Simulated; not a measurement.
Cost and result up the ladder for Cu(acac)(CNMe) (C₇H₁₀CuNO₂) (21 atoms). Charge 0, multiplicity 1. Geometry: r2SCAN-D4/def2-SVP.

Cartesian coordinates in Å:
```
Cu -0.3542 0.8589 -0.2705
O -0.0194 0.0687 1.4774
C 0.4673 -1.0919 1.6549
C 0.6424 -1.5053 3.0977
C 0.8448 -1.9929 0.6350
C 0.7379 -1.7420 -0.7506
C 1.1808 -2.8100 -1.7235
O 0.2908 -0.6764 -1.2798
H 1.0606 -2.5144 3.2114
H 1.2987 -0.7784 3.6028
H -0.3331 -1.4535 3.6073
H 1.2506 -2.9593 0.9419
H 1.5862 -3.7037 -1.2305
H 1.9401 -2.3873 -2.4007
H 0.3244 -3.0987 -2.3542
C -1.0224 2.4357 -0.7728
N -1.4681 3.4765 -1.1052
C -1.9980 4.7149 -1.5051
H -1.9801 4.8081 -2.6028
H -1.4096 5.5392 -1.0720
H -3.0397 4.8118 -1.1608
```

The program on 4 threads of Intel Xeon on a shared host. Times are rough, and most runs start from the orbitals of an earlier one. PBE0-D4/def2-TZVP serves as the yardstick here, not as an exact answer. Differences are given only for rows in sets of like size (and for xTB, whose basis is part of the method), since another set adds its own error. Binding counts from free atoms at the same level (Cu doublet, O triplet, C triplet, H doublet, N quartet; other spins of the atoms weren't run), without zero-point energy or a counterpoise term.

Correlated methods freeze 19 core orbitals. The rows differ in basis, and correlated rows in double-zeta sets carry the largest basis error.

Correlated methods converge slowly with the basis, most of all in double-zeta sets.

```csv
level,functions,wall time,binding energy per atom (eV),difference from PBE0-D4/def2-TZVP (eV),remarks
PBE-D4/def2-SVP,221,3 s,4.70,–,–
MP2/def2-SVP,221,4.3 s,4.36,–,test for broken spin undecided
PBE0-D4/def2-SVP,221,4.9 s,4.56,–,–
PBE-D4/def2-TZVP,415,6.5 s,4.61,0.14,–
r2SCAN-D4/def2-TZVP,415,10 s,4.48,0.01,–
PBE0-D4/def2-TZVP,415,13 s,4.47,0.00,–
r2SCANh-D4/def2-TZVP (with forces),415,23 s,4.44,-0.04,–
B97M-V/def2-TZVP,415,23 s,4.45,-0.02,–
```
